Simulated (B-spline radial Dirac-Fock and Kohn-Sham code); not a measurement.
# X-ray lines that fill the 1s vacancy in Hs⁴⁺

System: Hs⁴⁺, configuration 1s2 2s2 2p6 3s2 3p6 3d10 4s2 4p6 4d10 4f14 5s2 5p6 5d10 5f14 6s2 6p6 6d4 (predicted ground configuration).

Input of the calculation (task.json; shells as n, l, electrons):

```json
{"items": [{
  "Z": 108,
  "q": 4,
  "cfg": [[1, 0, 2], [2, 0, 2], [2, 1, 6], [3, 0, 2], [3, 1, 6], [3, 2, 10], [4, 0, 2], [4, 1, 6], [4, 2, 10], [4, 3, 14], [5, 0, 2], [5, 1, 6], [5, 2, 10], [5, 3, 14], [6, 0, 2], [6, 1, 6], [6, 2, 4]],
  "A": 269,
  "rrms": 5.9666,
  "do": ["binding", "quiet", "decay"],
  "holes": ["K", "L1", "L2", "L3", "M1", "M2", "M3", "M4", "M5", "N1", "N2", "N3", "N4", "N5", "N6", "N7"]
}]}
```

Run with: `python xray_run.py task.json out`

The computed values come from an atomic code on a B-spline grid: one-electron (LDA, Dirac) transition rates at Dirac-Fock energies.

```
 line  multipole  energy (eV)  rate (s⁻¹)  share (%)
 K-L1         M1     138266.1    1.07e+15      0.412
  Kα2         E1     139323.8    8.08e+16       31.2
  Kα1         E1     148041.3    1.18e+17       45.4
 K-M1         M1     163735.1    3.46e+14      0.134
  Kβ3         E1     164226.6    1.36e+16       5.26
  Kβ1         E1     166331.1    2.83e+16       10.9
Kβ5''         E2     167077.2    6.84e+14      0.264
 Kβ5'         E2     167449.8    6.95e+14      0.268
 K-N1         M1     170398.2    1.07e+14     0.0412
Kβ2''         E1     170632.7    3.52e+15       1.36
 Kβ2'         E1     171227.6    7.95e+15       3.07
 K-N4         E2     171589.6    2.25e+14     0.0869
 K-N5         E2     171689.5    2.32e+14     0.0893
 K-O2         E1     172471.6    9.76e+14      0.377
 K-O3         E1     172633.7    2.20e+15      0.850
 K-O4         E2     172785.0    5.80e+13     0.0224
 K-O5         E2     172808.8    5.90e+13     0.0228
 K-P2         E1     172959.2    2.01e+14     0.0775
 K-P3         E1     172991.7    4.11e+14      0.159
```

The listed lines hold 100.0 % of the radiative rate. The radiative width is 171 eV in the length form and 175 eV in the velocity form; the two differ because the transition energies are not eigenvalue differences of the potential that gave the orbitals. Kα2/Kα1 is 0.686 and Kβ/Kα is 0.301.
